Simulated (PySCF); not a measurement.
15N chemical shifts

[PySCF 2.14: σ from GIAO-PBE0/pcSseg-1; structure optimised with PBE0-D3(BJ)/def2-SVP; one conformer; non-relativistic Hamiltonian; one averaged value for each set of equivalent atoms; isolated molecule]

Shieldings were converted by a linear fit to measured shifts: 15N: δ = -150.47 − 0.916σ (rms 7.2 ppm, 77 shifts vs CH3NO2, solution or neat liquid). Occasional misses reach two or three times the rms, and more in compound classes unlike the fitted ones.

(1) Give the 15N shifts of `NC(=S)c1ccncc1`, `C[C@@H](C#N)[C@]12C[C@@H]3[C@H](C1)[C@@H]32`.

(2) Order these by 15N shift, lowest first.
A. N[Si@@H](O)P
B. c1cc(C2CCC2)ccn1
C. Fc1cccnc1F

Results:

(1) 
```tsv
compound	environment	δ (ppm)
[NH2:1][C:2](=[S:3])[c:4]1[cH:5][cH:6][n:7][cH:8][cH:9]1	N7: pyridine-type ring nitrogen	-51.3
[NH2:1][C:2](=[S:3])[c:4]1[cH:5][cH:6][n:7][cH:8][cH:9]1	N1: thioamide-type nitrogen	-260.7
C[C@@H](C#N)[C@]12C[C@@H]3[C@H](C1)[C@@H]32	nitrile nitrogen	-115.0
```

(2) A (-354.0 ppm, nitrogen bonded to Si, 2 H), C (-99.1 ppm, pyridine-type ring nitrogen), B (-66.1 ppm, pyridine-type ring nitrogen).

Timing: 5 timed runs behind this (PBE0/pcSseg-1 NMR shielding; inputs of 10 to 21 atoms) took 7.7 s to 2.1 min of wall time each (median 26 s), on one thread of AMD EPYC (where recorded). Some hosts were shared with other jobs.
